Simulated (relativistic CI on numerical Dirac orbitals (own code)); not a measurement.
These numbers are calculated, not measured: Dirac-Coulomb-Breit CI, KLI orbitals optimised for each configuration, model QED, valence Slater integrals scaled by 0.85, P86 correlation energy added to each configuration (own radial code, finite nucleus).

CI space (outside the closed core [Rn]): 5f¹¹7s, 5f¹⁰7s², 5f¹², 5f¹¹7p, 5f¹¹6d, 5f¹⁰7s6d, 5f¹¹7d, 5f¹⁰7s7p, 5f¹¹8s, 5f¹¹8p, 5f⁹7s²6d, 5f¹¹9s, 5f¹¹6f, 5f¹⁰7p², 5f¹¹8d, 5f¹¹9p, 5f¹¹10s, 5f¹¹9d, 5f¹⁰8s². Levels of other configurations are missing.

Correlation outside the listed configurations is missing or only estimated: errors of thousands of cm⁻¹ between configurations and terms are usual at this charge. Rates and lifetimes follow the computed energies and can be off by large factors. The fine structure of a lone outer electron comes out too small, for d and f at times inverted, and misplaced configurations move strength between like terms.

Outline of the computed level scheme of Es II. Lowest level of each configuration: 5f¹¹7s ⁵I°8 at 0.0000 eV; 5f¹⁰7s² ⁵I8 at 0.4462 eV; 5f¹⁰7s6d ⁷H8 at 1.4267 eV; 5f¹¹6d ⁵G°6 at 2.2858 eV.

Rates of lines that live on the mixing of spin multiplicities can be off by large factors.

LS names give the leading component of a level, which can be under half, so a name can repeat, a term be missing and a line seem to break the LS rules.

The calculation behind this took 17 s of wall time on one thread (processor not recorded).
